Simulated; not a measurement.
Values are calculated unless marked as measured or tabulated.
Polarisability of the bromine ion Br5+, [Ar] 3d10 4s2, at imaginary frequency. Level of theory: scalar-relativistic Kohn-Sham, exchange-only LDA, spin-polarised, spherical densities, finite nucleus; Fermi nuclear charge, rms radius 4.1629 fm (a radial shooting solver on a logarithmic mesh with Libxc functionals). Response by self-consistent Sternheimer equations with the Hartree and adiabatic exchange-only LDA kernel, the relativistic mass of each level held fixed and spin-orbit coupling left out.

w (hartree),alpha1(iw) (bohr^3),alpha2(iw) (bohr^5)
0.00266,3.445,4.748
0.0143,3.443,4.748
0.0360,3.437,4.745
0.0697,3.415,4.737
0.118,3.362,4.717
0.186,3.248,4.672
0.280,3.031,4.579
0.413,2.666,4.396
0.605,2.147,4.054
0.892,1.546,3.468
1.35,1.002,2.603
2.12,0.6025,1.606
3.59,0.3421,0.7778
6.94,0.1660,0.2851
17.5,0.04763,0.06290

Static values: alpha1 = 3.445 bohr^3 (0.5105 angstrom^3; uncoupled 5.759), alpha2 = 4.748 bohr^5, alpha3 = 12.22 bohr^7. C6 = 7.639, C8 = 68.09, triple-dipole C9 = 18.31 atomic units. One-pole (London) frequency 4 C6 / (3 alpha1^2) = 0.858 hartree, against 2.939 for minus the highest occupied eigenvalue.

Cost: the run behind this took 0.53 s (wall time) on one thread (processor not recorded).
